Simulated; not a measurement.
Input (HF/aug-cc-pVQZ):

Input:
```yaml
crystal:
  periodic: [false, false, false]
  atoms:
    - {symbol: F, position_ang: [-0.00000000, -0.00000000, -1.72816969]}
    - {symbol: F, position_ang: [0.00000000, 0.00000000, 0.00000000]}
    - {symbol: F, position_ang: [0.00000000, 0.00000000, 1.72816969]}
basis:
  gaussian:
    orbitals: aug-cc-pVQZ
hamiltonian:
  xc: hf
total_charge: -1
magnetization: {spin_polarized: true, initial_magnetization: 2}
```

Output:

```
Functional definition: HF
integrals: 0.09 GiB planned
870 factors; their error is unknown
mean field: 0.90 GiB planned
mean field evaluation 1: about -8110.8529 eV, gradient 2.6e1 eV
mean field evaluation 2: about -8112.0371 eV, gradient 1.9e1 eV
mean field evaluation 4: about -8113.3009 eV, gradient 3.0e0 eV
mean field evaluation 8: about -8113.5551 eV, gradient 9.6e-1 eV
mean field evaluation 16: about -8113.6824 eV, gradient 2.2e-1 eV
mean field evaluation 32: about -8114.7604 eV, gradient 1.3e1 eV
mean field evaluation 64: about -8115.9063 eV, gradient 1.1e0 eV
mean field evaluation 96: about -8113.4517 eV, gradient 1.3e0 eV
mean field -8115.96080310 eV, -298.2560583180 hartree, gradient 4.3e-5 eV, S^2 2.031305; 4 other end points of the search recorded, 0 dependent functions left out
reference -8115.96080310 eV, -298.2560583180 hartree; 15, 13 occupied and 225, 227 virtual orbitals, 870 factors
Total energy: -8115.96080310 eV, -298.2560583180 hartree
```

This state (charge -1, triplet) is run at the relaxed geometry of the species with charge -1 and multiplicity 1, and is a spin state other than that species' own.
